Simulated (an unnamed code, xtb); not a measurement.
Isomers of CH6BNSe in order of energy

12 gas-phase structures of CH6BNSe, found in a search over its isomers (lower ones may exist). Each was relaxed with GFN2-xTB; where two conformers were screened, the lower at r2SCAN-D4/def2-SVP is listed:

A. `BN(C)[SeH]`, a singlet
B. `NBC[SeH]`, a singlet
C. `C[NH2+][BH-]=[Se]`, a singlet
D. `C[N@@H+]1[BH2-][Se]1`, a singlet
E. `BNC[SeH]`, a singlet
F. `CNB[SeH]`, a singlet
G. `[BH2-]1[NH2+]C[Se]1`, a singlet
H. `BN[Se]C`, a singlet
I. `C[B-]([NH3+])=[Se]`, a singlet
J. `CBN[SeH]`, a singlet
K. `CB(N)[SeH]`, a singlet
L. `C[Se]BN`, a singlet

Which do you expect lowest at r2SCAN-D4/def2-SVP, and how would the others follow?

Calculated order at r2SCAN-D4/def2-SVP: K (0.0), L (13.2), F (17.3), I (24.3), B (27.0), C (39.5), J (39.8), E (43.0), H (51.0), G (54.6), D (54.7), A (57.4) kcal/mol. Less than 1 kcal/mol parts C and J; G and D, so the order within those pairs means little.

Energies above the lowest of each column, in kcal/mol; the last columns are at PBE0-D3(BJ)/def2-SVP geometries and were run for some of them only (a dash: not run or not comparable):

| structure | GFN2-xTB | HF/STO-3G | r2SCAN-D4/def2-SVP | PBE0-D3(BJ)/def2-SVP | CCSD(T)/def2-SVP + ΔMP2/def2-TZVPP |
| --- | --- | --- | --- | --- | --- |
| K | 4.7 | 0.0 | 0.0 | 0.0 | 0.0 |
| L | 5.4 | 6.4 | 13.2 | 12.9 | 10.8 |
| F | 0.0 | 8.9 | 17.3 | 16.4 | – |
| I | 23.6 | 45.8 | 24.3 | – | – |
| B | 20.6 | 25.5 | 27.0 | – | – |
| C | 19.4 | 54.8 | 39.5 | – | – |
| J | 22.7 | 30.3 | 39.8 | – | – |
| E | 14.9 | 36.7 | 43.0 | – | – |
| H | 21.1 | 33.6 | 51.0 | – | – |
| G | 26.8 | 38.0 | 54.6 | – | – |
| D | 20.2 | 41.6 | 54.7 | – | – |
| A | 21.0 | 42.3 | 57.4 | – | – |

CCSD(T)/def2-SVP + ΔMP2/def2-TZVPP puts K lowest of those it was run on; GFN2-xTB picks F. Flexible structures stand in one conformer each, not always the lowest. Frequencies (PBE0-D3(BJ)/def2-SVP) were run for K, L alone. ΔMP2 is the change of the MP2 energy from the smaller to the larger basis.

Over these structures GFN2-xTB departs from r2SCAN-D4/def2-SVP by 11.0 kcal/mol on average once a common shift is removed. The r2SCAN-D4/def2-SVP energy: about 1.8 s on a shared host (unnamed code).

Hardware used for the timed runs behind this: 2 threads of Arm Neoverse V1. The machines were shared with other jobs. The unnamed code was a development build.
